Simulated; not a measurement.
Reactions of FH$_{5}$O$_{3}$SSi$_{2}$ (`O[SiH](O)S[SiH](O)F`).

Program: an electronic-structure code. Geometries: PBE0-D4/def2-TZVP. ΔE: electronic, gas phase. CBS: MP2 limit from def2 TZ/QZ plus the TZ coupled-cluster correction, frozen cores. This one scheme is used for every species, atoms too. Open shells (•) are unrestricted, without spin–orbit coupling. Spin–orbit coupling would lower the free atoms: a little for F, O, S, Si. For Ge outer-core shells are correlated without core-valence functions, so the limit isn't a true one: a few kJ/mol of doubt a bond, and 10 to 20 or more in all where bonds break to atoms. Scalar relativity is left out up to krypton. One conformer a species, not always the lowest.

Order these by ΔE at CCSD(T)/CBS, lowest first. (Estimate.)
A. `O[SiH](O)S[SiH](O)F` + H₂ → `O[SiH2]S[SiH](O)O` + H–F
B. `O[SiH](O)S[SiH](O)F` → `O[SiH](F)[S]`• + `O[SiH]O`•
C. `O[SiH](O)S[SiH](O)F` + CH₃OH → `CO[SiH](O)O` + `O[SiH](F)S`
D. `O[SiH](O)S[SiH](O)F` + `O[SiH2][O][GeH3]` → `O[SiH2]O[SiH](O)O` + `O[SiH](F)[S][GeH3]`
E. `O[SiH](O)S[SiH](O)F` + `[CH3][Al]([SiH3])[Cl]` → `[CH3][Al]([Cl])[SiH](O)F` + `O[SiH](O)S[SiH3]`
F. `O[SiH](O)S[SiH](O)F` → F• + 5 H• + 3 O• + S• + 2 Si•
G. `O[SiH](O)S[SiH](O)F` + `O[SiH2]F` → `O[SiH](O)O[SiH2]F` + `O[SiH](F)S`
H. `O[SiH](O)S[SiH](O)F` + `CN([SiH2]F)[SiH2]Cl` → `CN([SiH2]F)[SiH](O)O` + `O[SiH](F)S[SiH2]Cl`

D (-74.0 kJ/mol), G (-55.2 kJ/mol), C (-39.2 kJ/mol), H (+7.3 kJ/mol), E (+42.7 kJ/mol), A (+134.2 kJ/mol), B (+428.0 kJ/mol), F (+4729.3 kJ/mol).

Largest T1 diagnostic: 0.015, for `O[SiH]O`•.

Wall times of runs on species here (2 to 15 atoms): PBE0-D4/def2-TZVP relaxation (20 runs), 0.15 s to 4.3 min each on 2 to 4 threads, plus one NVIDIA H100 GPU for 6 of the runs; PBE0-D4/def2-TZVP vibrational analysis (13 runs), 0.15 s to 2.9 min each on 2 to 4 threads. They ran on various AMD EPYC, Arm Neoverse and Intel Xeon processors (where recorded). Some hosts and some GPUs were shared with other jobs. The program was a development build.
